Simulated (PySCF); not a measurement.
A survey of $^{33}$S NMR shifts

No solvent model, single conformer, non-relativistic, fast rotation and ring inversion assumed for equivalent nuclei. Shieldings: GIAO PBE0/pcSseg-1; GFN2-xTB structure; PySCF.

Shieldings were converted by a linear fit to measured shifts: $^{33}$S: δ = 158.28 − 0.937σ (rms 33.3 ppm, 20 shifts vs sulfate, solution or neat liquid). A few per cent of atoms miss by over 2 rms, more outside the fitted compound classes.

Problem. Give the $^{33}$S shifts of `CC(=O)C[P@H](C)=S`, `CC[C@H](C[SiH3])SC`.

Solution. 
| compound | environment | δ (ppm) |
| --- | --- | --- |
| CC(=O)C[P@H](C)=S | sulfur bonded to P | -532 |
| CC[C@H](C[SiH3])SC | sulfide sulfur | -308 |

Problem. Order these by $^{33}$S shift, lowest first.
A. O=[S@@]1CCCC[C@H](F)C1
B. CS/C(=C/F)[C@@H](C)CO
C. CC(C)(C)CS[SiH3]
D. C=C[P@H](=O)CSC
E. S=[PH]1CCOCC1
F. O=C(Cl)c1sccc1Cl

Solution. E (-551 ppm, sulfur bonded to P), C (-511 ppm, sulfur bonded to C, Si), D (-364 ppm, sulfide sulfur), B (-323 ppm, sulfide sulfur), F (-72 ppm, aromatic ring sulfur), A (0 ppm, sulfoxide sulfur).

Run times: 8 timed runs behind this (PBE0/pcSseg-1 NMR shielding; inputs of 11 to 21 atoms) took 29 to 73 s of wall time each (median 53 s), on one thread of various Arm Neoverse and Intel Xeon processors (where recorded). Some hosts were shared with other jobs, which can slow a run.
